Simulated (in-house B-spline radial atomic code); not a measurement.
Whole-atom quantities along the 33-electron series, configuration 1s2 2s2 2p6 3s2 3p6 3d10 4s2 4p1/2(2) 4p3/2(1). Breit and QED terms are first order and not part of the total energy; the density at the nucleus is averaged over the nuclear charge. Computed with a B-spline radial code for spherical atoms: Dirac-Hartree-Fock, jj configuration that fills j = l - 1/2 first, finite nuclei.

For ions that NIST doesn't list, the configuration is carried over from the isoelectronic series.

```tsv
ion	Z	E/Z² (Eh)	Σ<r²> (bohr²)	n(0)/Z³ (bohr⁻³)	Lamb diamagnetic shielding (ppm)	repulsion over attraction	Breit energy (eV)	vacuum polarisation (eV)
Sg73+	106	-3.1761	0.61155	14.551	15116.4	0.05344	1586.02	-531.7
Bh74+	107	-3.1921	0.59501	15.42	15412.3	0.052663	1643.51	-567.61
Hs75+	108	-3.2084	0.579	16.382	15717.5	0.051889	1702.98	-606.31
Mt76+	109	-3.2249	0.5635	17.27	16029.9	0.051126	1764.29	-647.05
Ds77+	110	-3.2418	0.54849	18.268	16352.8	0.050364	1827.74	-691.02
Rg78+	111	-3.2591	0.53394	19.429	16687.6	0.049602	1893.51	-738.8
Cn79+	112	-3.2768	0.51983	20.618	17032.6	0.048846	1961.5	-789.82
Fl81+	114	-3.3133	0.49288	23.288	17759.2	0.047341	2104.89	-903.91
Mc82+	115	-3.3323	0.47999	24.84	18143.4	0.046589	2180.61	-968.06
Lv83+	116	-3.3518	0.46749	26.431	18540.5	0.045843	2259.04	-1036.67
Ts84+	117	-3.3717	0.45534	28.204	18953.8	0.045095	2340.51	-1111.1
Og85+	118	-3.3923	0.44354	30.117	19383.6	0.044349	2425.11	-1191.49
```

(1) With what power of Z does the column «vacuum polarisation (eV)» change over this range?

Results:

(1) A fit of the logarithm of its size against log Z from Z = 106 to 118 has slope 7.52.

Run times: 12 timed runs behind this took 0.3 to 0.51 s of wall time each (median 0.48 s), on one thread (processor not recorded).
